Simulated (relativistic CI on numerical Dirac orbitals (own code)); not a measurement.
# Slater and spin-orbit integrals, Hs⁶⁰⁺

Method of calculation: Dirac-Coulomb-Breit CI, separate exchange-only KLI orbitals for each configuration, QED by a radiative potential, unscaled Slater integrals (own radial code, finite nucleus).

Slater integrals F^k, G^k are unscaled and averaged over j, outside the closed core [Ar] 3d10; ζ comes from projecting the Hamiltonian with its Breit term on Σ l·s of the shell.

- 4s2 4p6 4d10 4f2: F^2(4f,4f) = 457290, F^4(4f,4f) = 300920, F^6(4f,4f) = 221020, ζ(4f) = 86456 cm⁻¹; <r>(4f) = 0.2344, <r^2>(4f) = 0.06213 (bohr units).
- 4s2 4p6 4d9 4f3: ζ(4d) = 390470, F^2(4f,4f) = 456710, F^4(4f,4f) = 300510, F^6(4f,4f) = 220720, F^2(4d,4f) = 393560, F^4(4d,4f) = 254730, G^1(4d,4f) = 383040, G^3(4d,4f) = 269900, G^5(4d,4f) = 200060, ζ(4f) = 85982 cm⁻¹; <r>(4d) = 0.2554, <r^2>(4d) = 0.07484, <r>(4f) = 0.2347, <r^2>(4f) = 0.06227 (bohr units).
- 4s2 4p5 4d10 4f3: ζ(4p) = 3.6718e+06, F^2(4f,4f) = 456720, F^4(4f,4f) = 300520, F^6(4f,4f) = 220720, F^2(4p,4f) = 402480, G^2(4p,4f) = 310900, G^4(4p,4f) = 230040, ζ(4f) = 85779 cm⁻¹; <r>(4p) = 0.251, <r^2>(4p) = 0.07191, <r>(4f) = 0.2347, <r^2>(4f) = 0.06227 (bohr units).

Averages of the first 10 configurations, taken without configuration mixing, which lowers the lowest level and can move excited configurations by several eV; other configurations of the list can lie among them:

```json
{"Configuration": "4s2 4p6 4d10 4f2", "Parity": "even", "States": "91", "Average energy above the lowest level (eV)": "48.4"}
{"Configuration": "4s2 4p6 4d9 4f3", "Parity": "odd", "States": "3640", "Average energy above the lowest level (eV)": "507.0"}
{"Configuration": "4s2 4p5 4d10 4f3", "Parity": "even", "States": "2184", "Average energy above the lowest level (eV)": "1152.1"}
{"Configuration": "4s2 4p6 4d10 4f 5s", "Parity": "odd", "States": "28", "Average energy above the lowest level (eV)": "745.8"}
{"Configuration": "4s2 4p6 4d10 4f 5p", "Parity": "even", "States": "84", "Average energy above the lowest level (eV)": "1039.6"}
{"Configuration": "4s2 4p6 4d10 5s2", "Parity": "even", "States": "1", "Average energy above the lowest level (eV)": "1462.9"}
{"Configuration": "4s 4p6 4d10 4f3", "Parity": "odd", "States": "728", "Average energy above the lowest level (eV)": "1834.7"}
{"Configuration": "4s2 4p6 4d9 4f2 5s", "Parity": "even", "States": "1820", "Average energy above the lowest level (eV)": "1199.1"}
{"Configuration": "4s2 4p6 4d10 5s 5p", "Parity": "odd", "States": "12", "Average energy above the lowest level (eV)": "1751.9"}
{"Configuration": "4s2 4p6 4d10 4f 5d", "Parity": "odd", "States": "140", "Average energy above the lowest level (eV)": "1321.5"}
```

Run time: the calculation behind this needed 2.9 s on one thread (processor not recorded).
